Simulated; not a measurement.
Polarisability of neutral iodine, [Kr] 4d10 5s2 5p5, at imaginary frequency. Method: non-relativistic Kohn-Sham, LB94 model potential, spin-unpolarised, spherical densities, point nucleus; relativity is left out, which matters for an element this heavy; computed with a radial shooting solver on a logarithmic mesh with Libxc functionals. Response by self-consistent Sternheimer equations with the Hartree and adiabatic LDA kernel.

w (hartree),alpha1(iw) (bohr^3)
0.00266,31.76
0.0143,31.72
0.0360,31.51
0.0697,30.83
0.118,29.27
0.186,26.35
0.280,21.97
0.413,16.65
0.605,11.39
0.892,7.081
1.35,4.055
2.12,2.158
3.59,1.023
6.94,0.3718
17.5,0.08070

Static values: alpha1 = 31.76 bohr^3 (4.706 angstrom^3; uncoupled 52.43). C6 = 339.7, triple-dipole C9 = 7736 atomic units. One-pole (London) frequency 4 C6 / (3 alpha1^2) = 0.449 hartree, against 0.423 for minus the highest occupied eigenvalue. Recommended static value: 32.9 bohr^3 (Schwerdtfeger and Nagle, 2023 table).

Beside tabulated values, note that spin-unpolarised runs miss the spin-polarisation part of the exchange energy of open shells.

The run behind this took 0.56 s (wall time) on one thread (processor not recorded).
